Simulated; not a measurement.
Harmonic frequencies (cm⁻¹) at PBE0-D4/def2-TZVP from the program: 49, 54, 96, 105, 131, 134, 152, 178, 193, 249, 277, 321, 347, 355, 374, 386, 580, 611, 652, 678, 683, 1118, 1147, 1149, 1158, 1171, 1182, 1450, 1452, 1464, 1467, 1468, 1469, 3028, 3030, 3109, 3110, 3142, 3143.

Each molecule was computed in one conformer, which needn't be the lowest.

Problem. Which molecule is it?
A. `C[O][Mo]([OH])([F])(=[S])[Cl]`
B. `C[O][Mo]([OH])([F])([F])([Cl])[O]C`
C. `C[O][Mo](=[O])([OH])([Cl])[Cl]`
D. `C[O][Mo]([F])([F])([F])([Cl])[O]C`

Solution. D.

Wall-clock times of runs on species here: PBE0-D4/def2-TZVP vibrational analysis (4 runs), 97 s to 2.6 min each. They ran on one NVIDIA H100 GPU, with 2 to 4 threads of AMD EPYC 7R13. Shared hosts and GPUs; development build.
